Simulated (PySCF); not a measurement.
Computed with PBE-D3(BJ)/def2-TZVP // B3LYP-D3(BJ)/def2-TZVP (PySCF). All species are isolated molecules in the gas phase. One relaxed conformer stands for a flexible species; it need not be the lowest. Excitations are Tamm–Dancoff values on a coarser integration grid. The basis has no diffuse functions, so Rydberg states are missing or too high.

Reference species (SMILES): `OC#CCO` (neutral, multiplicity 1).

```
Property           Result
---------------  --------
HOMO–LUMO gap     5.30 eV
HOMO             -5.89 eV
S1–T1 gap (TDA)   0.20 eV
```

Changed species: `C(=C1/OC1)/O` (H–O–C–C torsion 0°).

Task: Predict the effect on the HOMO–LUMO gap, HOMO and S1–T1 gap (TDA).

Result: the HOMO–LUMO gap falls by 0.41 eV, to 4.89 eV; the HOMO rises by 0.95 eV, to -4.94 eV; the S1–T1 gap (TDA) rises by 0.41 eV, to 0.61 eV.
